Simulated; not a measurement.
`[SiH3][C@H]1C[C@@H]1Cl` → `[SiH3]C1(Cl)CC1`  (isomerisation)

Calculated with an electronic-structure code (gas phase, PBE0-D4/def2-TZVP geometries, no zero-point term in ΔE). CCSD(T)/CBS adds triple-zeta CCSD(T) − MP2 to the extrapolated MP2 energy (def2 sets, frozen cores).

```json
{"species": "`[SiH3][C@H]1C[C@@H]1Cl`", "CCSD(T)/def2-TZVPP energy (Eh)": "-867.05438"}
{"species": "`[SiH3]C1(Cl)CC1`", "CCSD(T)/def2-TZVPP energy (Eh)": "-867.05413"}
```

Q: Work out ΔE.

A: ΔE = (-867.05413) − (-867.05438) = 0.00025 Eh = +0.01 eV. CCSD(T)/CBS gives 0.00 eV.

Largest T1 diagnostic among the species: 0.010.

Wall time of a run on species here: PBE0-D4/def2-TZVP vibrational analysis, 3.3 min. It ran on 4 threads (processor not recorded). Development build of the program.
